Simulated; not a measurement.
Species: Th IV. Configuration: [Xe] 4f14 5d10 5f1 6s1.5 6p6 7p0.5 (fractional occupations, a model configuration). Calculated with a radial shooting solver on a logarithmic mesh with Libxc functionals: scalar-relativistic Kohn-Sham, LDA (Slater exchange, Perdew-Wang correlation), spin-polarised, spherical densities, finite nucleus; open shells are filled with parallel spins first (spin-orbit coupling, left out, can overturn this in heavy ions); Fermi nuclear charge, rms radius 5.7848 fm.

Local quantities along the radius. ELF = 1/(1 + alpha^2) is the electron localisation function; alpha = (tau - tau_W)/tau_unif compares the Pauli kinetic energy density with that of the uniform gas (summed over spins); -r V(r) is the screened charge that the Kohn-Sham potential of spin up presents (atomic units). tau is taken from the large components.

r (bohr)    ELF    alpha  -r V(r)
0.001242  0.999  0.02357    89.23
0.001696  0.999  0.02807    88.94
0.002336  0.999  0.03557    88.53
0.003217  0.998  0.04861    87.98
0.004431  0.995  0.07324    87.23
0.006102  0.985   0.1249    86.24
0.008336  0.945   0.2416    84.97
0.01148   0.776   0.5365    83.28
0.01581   0.444    1.119    81.11
0.02177   0.346    1.376    78.35
0.02998   0.572   0.8641    74.89
0.04096   0.742   0.5897    70.75
0.0564    0.595   0.8242    65.65
0.07768   0.350    1.362    59.68
0.107     0.600   0.8157    52.88
0.1473    0.665   0.7094    45.46
0.2013    0.307    1.501    37.88
0.2771    0.607   0.8041    30.07
0.3817    0.668   0.7051    22.91
0.5256    0.317    1.467    17.03
0.7238    0.613   0.7949    12.35
0.9968    0.515   0.9709    8.786
1.362     0.376    1.287    6.428
1.875     0.661   0.7161    4.959
2.583     0.347    1.372    4.125
3.557     0.040    4.870    3.706
4.898     0.159    2.300    3.536
6.691     0.040    4.924    3.323
9.215     0.000    45.88    3.114

On this mesh the ELF has minima near r = 0.022, 0.078, 0.20, 0.53, 1.2, 3.6 bohr, which separate the shells, and maxima near 0.041 (0.74), 0.13 (0.70), 0.33 (0.72), 0.85 (0.65), 1.9 (0.66), 4.9 (0.16).

Timing: the run behind this took 0.32 s (wall time) on one thread of Arm Neoverse V2. The host was shared with other jobs.
